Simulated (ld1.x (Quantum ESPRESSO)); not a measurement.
**Cutoff test, astatine, TM**

- Element: astatine (At)
- Generator: ld1.x (Quantum ESPRESSO) 7.5
- Type: norm-conserving Troullier–Martins (Kleinman–Bylander form)
- Functional: LDA (PZ)
- Relativity: scalar-relativistic
- Frozen core: [Xe] 4f14
- Valence charge: 17
- Reference configuration: 5d10 6s2 6p4.5 (charge +0.5)
- Partial waves: 6p (bound): rc 2.25 bohr; 5d (bound): rc 1.50 bohr; 6s (bound): rc 1.60 bohr
- Local potential: the s channel
- Core correction: a·sin(br)/r model core, default radius (core density twice the valence density)

The pseudo-atom Hamiltonian at the reference potential is diagonalised in spherical Bessel functions j_l(qr) that vanish at 20 bohr, with q² up to the cutoff. All-electron valence levels (Ry): 6p -0.7834, 5d -3.2388, 6s -1.7488.

Problem. How do the lowest levels (Ry) of each channel move with the cutoff, and are there ghosts?

Solution.

```tsv
cutoff (Ry)	p #1	d #1	d #2	s #1	s #2	f #1	f #2	Σ f·Δε (mRy)
8	-0.7549	-0.5549	-0.0243	-1.6635	-0.2073	0.0354	0.1399	27138.2
12	-0.7759	-0.9475	-0.0355	-1.7181	-0.2160	0.0354	0.1398	23008.9
18	-0.7822	-1.6704	-0.0520	-1.7222	-0.2167	0.0354	0.1398	15742.3
25	-0.7826	-2.3405	-0.0649	-1.7349	-0.2180	0.0354	0.1398	9014.3
35	-0.7833	-3.0090	-0.0745	-1.7458	-0.2194	0.0354	0.1398	2304.9
45	-0.7833	-3.1934	-0.0762	-1.7463	-0.2195	0.0354	0.1398	459.2
55	-0.7834	-3.2337	-0.0765	-1.7477	-0.2196	0.0354	0.1398	53.8
70	-0.7834	-3.2385	-0.0766	-1.7485	-0.2198	0.0354	0.1398	3.8
90	-0.7834	-3.2386	-0.0766	-1.7486	-0.2198	0.0354	0.1398	2.5
110	-0.7834	-3.2388	-0.0766	-1.7488	-0.2198	0.0354	0.1398	0.7
140	-0.7834	-3.2388	-0.0766	-1.7488	-0.2198	0.0354	0.1398	0.1
400	-0.7834	-3.2388	-0.0766	-1.7489	-0.2198	0.0354	0.1398	0.0
```

Result: no extra level below or beside the all-electron valence levels (p, d, s, f tested); 10 mRy is reached at 70 Ry and 1 mRy at 110 Ry.

Its largest configuration-test error is -314 meV.

The calculation behind this took 1.7 s of wall time on one thread (processor not recorded).
